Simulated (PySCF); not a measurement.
Finite-field polarisability of Be (beryllium, neutral)

[He] 2s2, closed-shell 1S. Computed with PySCF 2.14 in dyall-av2z (11s7p2d, 42 functions), with no relativity, point nucleus. Frozen: 1s2. Energy changes in a uniform field (μhartree):

```tsv
axis	F (au)	HF	MP2	CCSD	CCSD(T)
x	0.0021	-100.800	-92.862	-83.275	-83.275
x	0.0042	-403.473	-371.708	-333.331	-333.331
```

Task: Derive α along x at CCSD(T) from the two fields.

Result: With ΔE = −αF²/2 − γF⁴/24, α = −(16 ΔE(F) − ΔE(2F))/(6F²) = 37.76 bohr³.

Task: And the mean polarisability at each level?

Result: HF 45.70, MP2 42.10, CCSD 37.76, CCSD(T) 37.76 bohr³. Reference: 37.74 ± 0.03 bohr³ (recommended; Schwerdtfeger and Nagle, table of static dipole polarizabilities (2023 update)).

A double-zeta set is small for polarisabilities.
